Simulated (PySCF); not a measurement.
**How methods differ on the ionisation energy of Pa⁷³⁺**

Pa⁷³⁺ [Ar] (1S) → Pa⁷⁴⁺ [Ne] 3s2 3p5 (2P), as a difference of total energies. Computed with PySCF 2.14 in an uncontracted even-tempered set (17 s from 25 bohr⁻², ratio 2.5; 13 p from 32 bohr⁻², ratio 2.5; 4 d from 130 bohr⁻², ratio 2.7; 4 f from 190 bohr⁻², ratio 2.7), with the spin-free X2C one-electron Hamiltonian (Gaussian nucleus). Correlated levels: outer shells: 1s2 frozen; virtual orbitals above 40 to 60 times the deepest correlated orbital energy dropped. The calculations carry no spin-orbit coupling.

```tsv
method	ionisation energy (eV)
UHF	9755.1
MP2 (outer shells)	9756.3
SCS-MP2 (outer shells)	9756.2
CCSD (outer shells)	9756.3
CCSD(T) (outer shells)	9756.3
```

A first-order spin-orbit estimate (lowest level to lowest level, LS coupling) adds -285.0 eV.

Breit and QED terms and the two-electron picture change are absent.

For comparison: 9460 ± 90 eV (theoretical estimate listed by NIST; NIST Atomic Spectra Database, ionization energies).
